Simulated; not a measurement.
Two members of one family (Methyldiphenylsulfonium salts), computed with an electronic-structure code in the gas phase. The two geometries come from different levels. Binding counts from free atoms in the multiplicity of their measured ground term, without zero-point energy. Sets without diffuse functions give affinities that are too small. A dash marks a value that wasn't run or was left out as unsound. The structures are stationary points that may keep the symmetry of their start. Remarks come from the PBE and PBE0 runs and from stability tests at other levels; not every state was tested. A HOMO above zero means that the electron is unbound at that level and held by the basis, or that self-interaction error raises the level; the energy of removing that electron tells which. HOMO above LUMO (over both spins in singlets and doublets, within one spin in higher multiplets; at PBE or PBE0), or a gap under 0.15 eV within one spin, warns that the state may not be the lowest or that an electron is smeared out.

First: methyldiphenylsulfonium 2,4-difluorobenzenesulfonate (singlet, charge 0, PBE-D4/def2-SVP geometry).

```
atom   x (Å)   y (Å)   z (Å)
  C1  -0.805  -0.381  -1.341
  S2  -0.967   0.088   0.404
  C3  -2.764  -0.169   0.600
  C4  -3.382  -1.424   0.461
  C5  -4.772  -1.517   0.603
  C6  -5.535  -0.369   0.882
  C7  -4.908   0.878   1.023
  C8  -3.514   0.983   0.885
  C9  -0.365  -1.339   1.341
 C10  -0.880  -1.498   2.638
 C11  -0.406  -2.554   3.428
 C12   0.571  -3.426   2.925
 C13   1.083  -3.237   1.633
 C14   0.627  -2.183   0.825
 H15  -1.391  -1.297  -1.530
 H16   0.285  -0.506  -1.562
 H17  -1.208   0.482  -1.902
 H18  -2.778  -2.323   0.262
 H19  -5.265  -2.495   0.498
 H20  -6.627  -0.450   0.993
 H21  -5.503   1.776   1.245
 H22  -3.008   1.954   1.000
 H23  -1.649  -0.815   3.029
 H24  -0.803  -2.689   4.445
 H25   0.944  -4.253   3.549
 H26   1.868  -3.900   1.242
 H27   1.085  -2.004  -0.162
 O28   2.148  -0.780  -1.554
 S29   2.599   0.230  -0.517
 O30   3.768  -0.186   0.293
 O31   1.424   0.761   0.286
 C32   3.145   1.663  -1.483
 C33   4.479   2.087  -1.389
 C34   4.941   3.190  -2.122
 C35   4.037   3.867  -2.950
 F36   4.459   4.929  -3.661
 C37   2.697   3.474  -3.065
 C38   2.269   2.370  -2.320
 F39   0.980   1.994  -2.433
 H40   5.141   1.518  -0.719
 H41   5.983   3.533  -2.060
 H42   2.001   4.017  -3.720
```

```
               level  HOMO (eV)  LUMO (eV)  gap (eV)  vertical IE (eV)  vertical EA (eV)  vertical triplet (eV)  binding per atom (eV)
     PBE-D4/def2-SVP      -4.88      -2.62      2.26                 –                 –                      –                   5.11
    PBE-D4/def2-TZVP      -5.26      -2.74      2.52              7.62              0.73                   3.66                   5.08
 r2SCAN-D4/def2-TZVP      -5.58      -2.61      2.97                 –                 –                      –                   4.90
   PBE0-D4/def2-TZVP      -6.75      -1.89      4.86              8.23              0.54                   3.93                   4.93
r2SCAN0-D4/def2-TZVP      -6.93      -1.82      5.11              8.33              0.54                      –                   4.79
```

Remarks: gap within one spin near zero at PBE or PBE0 (+1 doublet), HOMO above zero (-1 doublet), gap within one spin near zero at PBE or PBE0 (-1 doublet), gap within one spin near zero at PBE or PBE0 (triplet).

Second: methyldiphenylsulfonium nonaflate (singlet, charge 0, r2SCAN-D4/def2-SVP geometry).

```xyz
44

C     0.128    1.845   -2.014
S     0.011    1.142   -0.351
C     1.710    0.767    0.045
C     2.788    1.623   -0.221
C     4.078    1.191    0.087
C     4.282   -0.081    0.639
C     3.199   -0.930    0.881
C     1.900   -0.513    0.580
C    -0.418    2.599    0.620
C     0.457    3.283    1.468
C    -0.037    4.362    2.209
C    -1.378    4.741    2.099
C    -2.244    4.029    1.261
C    -1.775    2.940    0.525
H     0.756    2.746   -2.010
H    -0.911    2.051   -2.305
H     0.522    1.031   -2.635
H     2.630    2.612   -0.659
H     4.930    1.847   -0.113
H     5.298   -0.414    0.870
H     3.360   -1.930    1.293
H     1.041   -1.173    0.728
H     1.502    2.979    1.567
H     0.636    4.906    2.878
H    -1.754    5.586    2.682
H    -3.299    4.308    1.191
H    -2.443    2.343   -0.107
O    -2.610   -1.735   -2.833
S    -1.893   -0.977   -1.808
O    -0.400   -1.032   -1.867
O    -2.414    0.388   -1.506
C    -2.258   -1.881   -0.210
F    -1.457   -1.392    0.776
F    -3.534   -1.641    0.141
C    -2.099   -3.421   -0.224
F    -3.056   -3.952   -0.995
F    -2.293   -3.844    1.055
C    -0.733   -3.984   -0.685
F    -0.627   -3.883   -2.013
F     0.274   -3.301   -0.090
C    -0.524   -5.477   -0.313
F     0.541   -5.935   -0.974
F    -0.299   -5.616    0.992
F    -1.586   -6.206   -0.653
```

Question: Estimate how these quantities change from the first to the second (second minus first).

Answer: 
| level | Δ HOMO (eV) | Δ LUMO (eV) | Δ gap (eV) | Δ vertical IE (eV) | Δ vertical EA (eV) | Δ vertical triplet (eV) | Δ binding per atom (eV) |
| --- | --- | --- | --- | --- | --- | --- | --- |
| PBE-D4/def2-SVP | -0.40 | -0.14 | 0.25 | – | – | – | -0.18 |
| PBE-D4/def2-TZVP | -0.42 | -0.17 | 0.25 | 0.73 | 0.26 | 0.16 | -0.20 |
| r2SCAN-D4/def2-TZVP | -0.45 | -0.18 | 0.27 | – | – | – | -0.21 |
| PBE0-D4/def2-TZVP | -0.53 | -0.19 | 0.35 | 0.75 | 0.26 | 0.09 | -0.22 |
| r2SCAN0-D4/def2-TZVP | -0.63 | -0.20 | 0.43 | – | – | – | -0.22 |

Remarks: gap within one spin near zero at PBE or PBE0 (+1 doublet), HOMO above zero (-1 doublet), gap within one spin near zero at PBE or PBE0 (triplet).

Run times: 28 timed runs behind this (inputs of 42 to 44 atoms) needed 4.2 s to 2.4 min of wall time each (median 13 s), on one NVIDIA H100 GPU, with 2 threads of AMD EPYC 7R13. Among them: PBE-D4/def2-SVP single point (2 runs, 42 to 44 atoms), 4.2 to 4.4 s each; PBE0-D4/def2-SVP single point (2 runs, 42 to 44 atoms), 4.7 s each; r2SCAN0-D4/def2-TZVP single point (4 runs, 42 to 44 atoms), 9.5 to 21 s each; PBE-D4/def2-TZVP single point (8 runs, 42 to 44 atoms), 6 to 27 s each; PBE-D4/def2-SVP relaxation (42 atoms), 63 s; r2SCAN-D4/def2-SVP relaxation (44 atoms), 2.4 min. Launch command of the longest: `dft run in.yaml --threads 2 --pin off --events-out ev --progress --plain --max-ram 22528MiB --backend cuda --devices 0, --max-vram 18GiB`. Each time covers all that its run computed. The hosts and some GPUs were shared, and the program was a development build.
